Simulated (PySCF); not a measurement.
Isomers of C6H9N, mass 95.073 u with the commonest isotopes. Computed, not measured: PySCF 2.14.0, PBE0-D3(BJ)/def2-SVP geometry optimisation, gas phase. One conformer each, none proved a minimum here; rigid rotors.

Question: Order these by rotational constant A, largest first.
A. `[NH2:1][C@H:2]1[CH:3]=[CH:4][CH:5]=[CH:6][CH2:7]1` with H–N1–C2–C3 176° and -67°, N1–C2–C3–C4 160°, C3–C4–C5–C6 -14°, C5–C6–C7–C2 31°, N1–C2–C7–C6 -170°
B. `[CH2:1]=[C:2]1[CH2:3][C@@H:4]1/[CH:5]=[N:6]/[CH3:7]` with C3–C4–C5–N6 148°
C. `[CH2:1]=[C:2]=[C:3]([CH3:4])/[CH:5]=[N:6]/[CH3:7]` with C2–C3–C5–N6 180°

Answer: B (6825 MHz), C (5546 MHz), A (5007 MHz).

Question: Order these by rotational constant B, smallest first.
A. `[CH2:1]=[C:2]=[C:3]([CH3:4])/[CH:5]=[N:6]/[CH3:7]` with C2–C3–C5–N6 180°
B. `[NH2:1][C@H:2]1[CH:3]=[CH:4][CH:5]=[CH:6][CH2:7]1` with H–N1–C2–C3 176° and -67°, N1–C2–C3–C4 160°, C3–C4–C5–C6 -14°, C5–C6–C7–C2 31°, N1–C2–C7–C6 -170°
C. `[CH2:1]=[C:2]1[CH2:3][C@@H:4]1/[CH:5]=[N:6]/[CH3:7]` with C3–C4–C5–N6 148°

Answer: C (1314 MHz), A (1396 MHz), B (2461 MHz).

Question: Order these by rotational constant C, largest first.
A. `[NH2:1][C@H:2]1[CH:3]=[CH:4][CH:5]=[CH:6][CH2:7]1` with H–N1–C2–C3 176° and -67°, N1–C2–C3–C4 160°, C3–C4–C5–C6 -14°, C5–C6–C7–C2 31°, N1–C2–C7–C6 -170°
B. `[CH2:1]=[C:2]=[C:3]([CH3:4])/[CH:5]=[N:6]/[CH3:7]` with C2–C3–C5–N6 180°
C. `[CH2:1]=[C:2]1[CH2:3][C@@H:4]1/[CH:5]=[N:6]/[CH3:7]` with C3–C4–C5–N6 148°

Answer: A (1733 MHz), C (1187 MHz), B (1140 MHz).

```tsv
SMILES	point group	Ia (u·Å²)	Ib (u·Å²)	Ic (u·Å²)	κ	μa (D)	μb (D)	μc (D)
C=C=C(C)/C=N/C	Cs	91.12	362.08	443.41	-0.88	0.44	1.03	0.00
C=C1C[C@@H]1/C=N/C	C1	74.05	384.60	425.77	-0.95	0.54	0.06	1.25
N[C@H]1C=CC=CC1	C1	100.94	205.39	291.60	-0.56	0.04	1.26	0.52
```

Timing: 3 timed runs behind this (PBE0-D3(BJ)/def2-SVP geometry optimisation; inputs of 16 atoms) needed 52 to 81 s of wall time each, on one thread of Arm Neoverse N1 (where recorded). Some hosts were shared, so the times are rough.
